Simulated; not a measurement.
# Molecular dynamics of CH₅B₂N

The input (input.yaml):

```yaml
crystal:
  periodic: [false, false, false]
  atoms:
    - { symbol: "N", position_ang: [-0.593243, 1.249936, -0.911654] }
    - { symbol: B, position_ang: [0.142474, 0.281953, -0.280774] }
    - { symbol: B, position_ang: [1.203783, -0.820818, 0.03368] }
    - { symbol: C, position_ang: [-0.086364, -0.817656, 0.845127] }
    - { symbol: H, position_ang: [-0.353424, 1.635089, -1.844846] }
    - { symbol: H, position_ang: [-1.453691, 1.686036, -0.526761] }
    - { symbol: H, position_ang: [2.30921, -1.114424, 0.26213] }
    - { symbol: H, position_ang: [-1.002984, -1.295605, 0.466538] }
    - { symbol: H, position_ang: [-0.07716, -0.850711, 1.93946] }
basis:
  gaussian: { orbitals: STO-3G }
hamiltonian:
  xc: pbe0
md:
  timestep: 0.5
  n_steps: 170
  ensemble: nvt_nose_hoover
  temperature: 400.0
  initial_velocities: maxwell_boltzmann
  seed: 23172
  nose_hoover: { tau: 300.0, chain_length: 3 }
  masses: [{ species: H, mass: 10.0 }]
```

Launched with:

```bash
$ dft run input.yaml --threads 1 --pin off --max-ram 2048MiB --backend cpu --events-out ev --progress --plain --runs-dir out
```

It starts from a relaxed structure.

Output, in part (one step line in 3, the closing report, with atoms numbered from 0):

```
md step     0: t =     0.00 fs  T =   400.0 K  F+E_penalty+E_count = -3905.26677341 eV  E_kin = 0.361928 eV  conserved = -3904.90484541 eV  (22 SCF iters)
md step     3: t =     1.50 fs  T =   377.7 K  F+E_penalty+E_count = -3905.24652338 eV  E_kin = 0.341760 eV  conserved = -3904.90476390 eV  (22 SCF iters)
md step     6: t =     3.00 fs  T =   321.3 K  F+E_penalty+E_count = -3905.19529384 eV  E_kin = 0.290691 eV  conserved = -3904.90460364 eV  (22 SCF iters)
md step     9: t =     4.50 fs  T =   254.5 K  F+E_penalty+E_count = -3905.13476371 eV  E_kin = 0.230313 eV  conserved = -3904.90445525 eV  (22 SCF iters)
md step    12: t =     6.00 fs  T =   200.1 K  F+E_penalty+E_count = -3905.08542260 eV  E_kin = 0.181051 eV  conserved = -3904.90438242 eV  (22 SCF iters)
md step    15: t =     7.50 fs  T =   169.3 K  F+E_penalty+E_count = -3905.05759210 eV  E_kin = 0.153214 eV  conserved = -3904.90439810 eV  (22 SCF iters)
md step    18: t =     9.00 fs  T =   160.3 K  F+E_penalty+E_count = -3905.04944326 eV  E_kin = 0.145008 eV  conserved = -3904.90446830 eV  (22 SCF iters)
md step    21: t =    10.50 fs  T =   162.7 K  F+E_penalty+E_count = -3905.05168879 eV  E_kin = 0.147205 eV  conserved = -3904.90453358 eV  (20 SCF iters)
md step    24: t =    12.00 fs  T =   167.2 K  F+E_penalty+E_count = -3905.05574365 eV  E_kin = 0.151269 eV  conserved = -3904.90454586 eV  (22 SCF iters)
md step    27: t =    13.50 fs  T =   172.1 K  F+E_penalty+E_count = -3905.06010574 eV  E_kin = 0.155695 eV  conserved = -3904.90450785 eV  (22 SCF iters)
md step    30: t =    15.00 fs  T =   182.8 K  F+E_penalty+E_count = -3905.06976523 eV  E_kin = 0.165416 eV  conserved = -3904.90447851 eV  (21 SCF iters)
md step    33: t =    16.50 fs  T =   203.4 K  F+E_penalty+E_count = -3905.08839453 eV  E_kin = 0.184049 eV  conserved = -3904.90451512 eV  (21 SCF iters)
md step    36: t =    18.00 fs  T =   228.4 K  F+E_penalty+E_count = -3905.11104387 eV  E_kin = 0.206658 eV  conserved = -3904.90460489 eV  (21 SCF iters)
md step    39: t =    19.50 fs  T =   244.8 K  F+E_penalty+E_count = -3905.12588229 eV  E_kin = 0.221484 eV  conserved = -3904.90467683 eV  (21 SCF iters)
md step    42: t =    21.00 fs  T =   242.0 K  F+E_penalty+E_count = -3905.12326673 eV  E_kin = 0.218929 eV  conserved = -3904.90468166 eV  (21 SCF iters)
md step    45: t =    22.50 fs  T =   219.0 K  F+E_penalty+E_count = -3905.10241827 eV  E_kin = 0.198199 eV  conserved = -3904.90462952 eV  (21 SCF iters)
md step    48: t =    24.00 fs  T =   183.9 K  F+E_penalty+E_count = -3905.07049190 eV  E_kin = 0.166404 eV  conserved = -3904.90455951 eV  (20 SCF iters)
md step    51: t =    25.50 fs  T =   147.6 K  F+E_penalty+E_count = -3905.03750637 eV  E_kin = 0.133535 eV  conserved = -3904.90449771 eV  (21 SCF iters)
md step    54: t =    27.00 fs  T =   120.2 K  F+E_penalty+E_count = -3905.01260836 eV  E_kin = 0.108732 eV  conserved = -3904.90444967 eV  (21 SCF iters)
md step    57: t =    28.50 fs  T =   109.3 K  F+E_penalty+E_count = -3905.00272812 eV  E_kin = 0.098920 eV  conserved = -3904.90442613 eV  (21 SCF iters)
md step    60: t =    30.00 fs  T =   118.5 K  F+E_penalty+E_count = -3905.01099891 eV  E_kin = 0.107218 eV  conserved = -3904.90444687 eV  (20 SCF iters)
md step    63: t =    31.50 fs  T =   144.4 K  F+E_penalty+E_count = -3905.03445485 eV  E_kin = 0.130671 eV  conserved = -3904.90450909 eV  (20 SCF iters)
md step    66: t =    33.00 fs  T =   177.7 K  F+E_penalty+E_count = -3905.06457611 eV  E_kin = 0.160803 eV  conserved = -3904.90457580 eV  (21 SCF iters)
md step    69: t =    34.50 fs  T =   208.0 K  F+E_penalty+E_count = -3905.09193765 eV  E_kin = 0.188223 eV  conserved = -3904.90461686 eV  (22 SCF iters)
md step    72: t =    36.00 fs  T =   228.3 K  F+E_penalty+E_count = -3905.11015529 eV  E_kin = 0.206536 eV  conserved = -3904.90463764 eV  (21 SCF iters)
md step    75: t =    37.50 fs  T =   234.4 K  F+E_penalty+E_count = -3905.11561039 eV  E_kin = 0.212107 eV  conserved = -3904.90464970 eV  (21 SCF iters)
md step    78: t =    39.00 fs  T =   224.4 K  F+E_penalty+E_count = -3905.10642112 eV  E_kin = 0.203063 eV  conserved = -3904.90463650 eV  (20 SCF iters)
md step    81: t =    40.50 fs  T =   200.5 K  F+E_penalty+E_count = -3905.08457149 eV  E_kin = 0.181400 eV  conserved = -3904.90457605 eV  (21 SCF iters)
md step    84: t =    42.00 fs  T =   171.8 K  F+E_penalty+E_count = -3905.05838099 eV  E_kin = 0.155413 eV  conserved = -3904.90448660 eV  (22 SCF iters)
md step    87: t =    43.50 fs  T =   151.4 K  F+E_penalty+E_count = -3905.03981672 eV  E_kin = 0.137012 eV  conserved = -3904.90442558 eV  (21 SCF iters)
md step    90: t =    45.00 fs  T =   148.4 K  F+E_penalty+E_count = -3905.03698866 eV  E_kin = 0.134275 eV  conserved = -3904.90443476 eV  (24 SCF iters)
md step    93: t =    46.50 fs  T =   161.4 K  F+E_penalty+E_count = -3905.04870110 eV  E_kin = 0.146030 eV  conserved = -3904.90449899 eV  (21 SCF iters)
md step    96: t =    48.00 fs  T =   181.0 K  F+E_penalty+E_count = -3905.06639695 eV  E_kin = 0.163786 eV  conserved = -3904.90456366 eV  (20 SCF iters)
md step    99: t =    49.50 fs  T =   197.6 K  F+E_penalty+E_count = -3905.08130989 eV  E_kin = 0.178819 eV  conserved = -3904.90458519 eV  (20 SCF iters)
md step   102: t =    51.00 fs  T =   207.9 K  F+E_penalty+E_count = -3905.09038802 eV  E_kin = 0.188079 eV  conserved = -3904.90456121 eV  (21 SCF iters)
md step   105: t =    52.50 fs  T =   215.0 K  F+E_penalty+E_count = -3905.09668416 eV  E_kin = 0.194576 eV  conserved = -3904.90452879 eV  (21 SCF iters)
md step   108: t =    54.00 fs  T =   223.7 K  F+E_penalty+E_count = -3905.10438362 eV  E_kin = 0.202448 eV  conserved = -3904.90453508 eV  (21 SCF iters)
md step   111: t =    55.50 fs  T =   232.9 K  F+E_penalty+E_count = -3905.11257627 eV  E_kin = 0.210774 eV  conserved = -3904.90459380 eV  (22 SCF iters)
md step   114: t =    57.00 fs  T =   234.2 K  F+E_penalty+E_count = -3905.11359431 eV  E_kin = 0.211924 eV  conserved = -3904.90466342 eV  (21 SCF iters)
md step   117: t =    58.50 fs  T =   217.9 K  F+E_penalty+E_count = -3905.09860984 eV  E_kin = 0.197126 eV  conserved = -3904.90467685 eV  (21 SCF iters)
md step   120: t =    60.00 fs  T =   182.7 K  F+E_penalty+E_count = -3905.06656083 eV  E_kin = 0.165338 eV  conserved = -3904.90459700 eV  (22 SCF iters)
md step   123: t =    61.50 fs  T =   141.4 K  F+E_penalty+E_count = -3905.02889622 eV  E_kin = 0.127966 eV  conserved = -3904.90445421 eV  (20 SCF iters)
md step   126: t =    63.00 fs  T =   115.6 K  F+E_penalty+E_count = -3905.00525536 eV  E_kin = 0.104561 eV  conserved = -3904.90433833 eV  (21 SCF iters)
md step   129: t =    64.50 fs  T =   122.3 K  F+E_penalty+E_count = -3905.01122879 eV  E_kin = 0.110645 eV  conserved = -3904.90434271 eV  (20 SCF iters)
md step   132: t =    66.00 fs  T =   160.7 K  F+E_penalty+E_count = -3905.04597849 eV  E_kin = 0.145398 eV  conserved = -3904.90448199 eV  (21 SCF iters)
md step   135: t =    67.50 fs  T =   210.0 K  F+E_penalty+E_count = -3905.09053569 eV  E_kin = 0.189970 eV  conserved = -3904.90466171 eV  (21 SCF iters)
md step   138: t =    69.00 fs  T =   243.0 K  F+E_penalty+E_count = -3905.12030319 eV  E_kin = 0.219889 eV  conserved = -3904.90475531 eV  (21 SCF iters)
md step   141: t =    70.50 fs  T =   245.0 K  F+E_penalty+E_count = -3905.12182612 eV  E_kin = 0.221724 eV  conserved = -3904.90471178 eV  (22 SCF iters)
md step   144: t =    72.00 fs  T =   221.3 K  F+E_penalty+E_count = -3905.09993235 eV  E_kin = 0.200219 eV  conserved = -3904.90458365 eV  (22 SCF iters)
md step   147: t =    73.50 fs  T =   189.9 K  F+E_penalty+E_count = -3905.07122004 eV  E_kin = 0.171856 eV  conserved = -3904.90446610 eV  (22 SCF iters)
md step   150: t =    75.00 fs  T =   168.3 K  F+E_penalty+E_count = -3905.05142146 eV  E_kin = 0.152308 eV  conserved = -3904.90442154 eV  (22 SCF iters)
md step   153: t =    76.50 fs  T =   163.4 K  F+E_penalty+E_count = -3905.04676608 eV  E_kin = 0.147820 eV  conserved = -3904.90444850 eV  (21 SCF iters)
md step   156: t =    78.00 fs  T =   171.3 K  F+E_penalty+E_count = -3905.05378780 eV  E_kin = 0.154989 eV  conserved = -3904.90450290 eV  (22 SCF iters)
md step   159: t =    79.50 fs  T =   184.1 K  F+E_penalty+E_count = -3905.06521492 eV  E_kin = 0.166604 eV  conserved = -3904.90453507 eV  (21 SCF iters)
md step   162: t =    81.00 fs  T =   197.1 K  F+E_penalty+E_count = -3905.07670155 eV  E_kin = 0.178344 eV  conserved = -3904.90452335 eV  (21 SCF iters)
md step   165: t =    82.50 fs  T =   211.8 K  F+E_penalty+E_count = -3905.08970984 eV  E_kin = 0.191648 eV  conserved = -3904.90449055 eV  (22 SCF iters)
md step   168: t =    84.00 fs  T =   232.7 K  F+E_penalty+E_count = -3905.10836008 eV  E_kin = 0.210592 eV  conserved = -3904.90448768 eV  (21 SCF iters)
md step   170: t =    85.00 fs  T =   250.6 K  F+E_penalty+E_count = -3905.12429417 eV  E_kin = 0.226709 eV  conserved = -3904.90451872 eV  (23 SCF iters)
Total energy: -3905.12431151 eV, -143.5106714598 hartree
Atom 0 at    -0.631464     1.193646    -0.963676 Å, force    -0.517365     0.108208     1.900519 eV/Å
Atom 1 at     0.171717     0.340143    -0.236976 Å, force     0.069999    -0.238113    -0.530676 eV/Å
Atom 2 at     1.229370    -0.780375     0.007171 Å, force    -0.681679    -0.001860     0.911613 eV/Å
Atom 3 at    -0.078983    -0.792629     0.852834 Å, force    -0.648909    -0.850568    -0.664860 eV/Å
Atom 4 at    -0.369559     1.624929    -1.845250 Å, force     0.380861     0.335910    -1.076331 eV/Å
Atom 5 at    -1.430035     1.704778    -0.516956 Å, force     0.169038    -0.310694    -0.360618 eV/Å
Atom 6 at     2.301774    -1.136591     0.307506 Å, force    -0.013955     0.089658    -0.229554 eV/Å
Atom 7 at    -1.054246    -1.229141     0.449162 Å, force     1.218519     0.583881     0.535459 eV/Å
Atom 8 at    -0.040584    -0.961426     1.946980 Å, force     0.023492     0.283579    -0.485552 eV/Å
Dipole moment:    -0.375922     0.363244    -0.177382 e Å
```

The run went to its last step. The conserved energy stayed within 0.058 meV per atom of its start (net change 0.036 meV per atom), so the integration is sound. The mean temperature of the second half is 52 % below the set value. A run of 0.085 ps of so small a system gives no equilibrium averages. Limits of this set-up: minimal basis.

The same pairs are bonded in the first frame and the last. Pairs count as bonded within 1.25 times the sum of covalent radii (0.12 Å more for H–H).

Last frame:

```xyz
9
Properties=species:S:1:pos:R:3
N -0.631 1.194 -0.964
B 0.172 0.340 -0.237
B 1.229 -0.780 0.007
C -0.079 -0.793 0.853
H -0.370 1.625 -1.845
H -1.430 1.705 -0.517
H 2.302 -1.137 0.307
H -1.054 -1.229 0.449
H -0.041 -0.961 1.947
```

The run took 5.7 min on 1 thread of Intel(R) Xeon(R) Platinum 8259CL CPU @ 2.50GHz (Skylake/Cascade Lake), with other jobs on the host, peak memory 0.1 GiB.
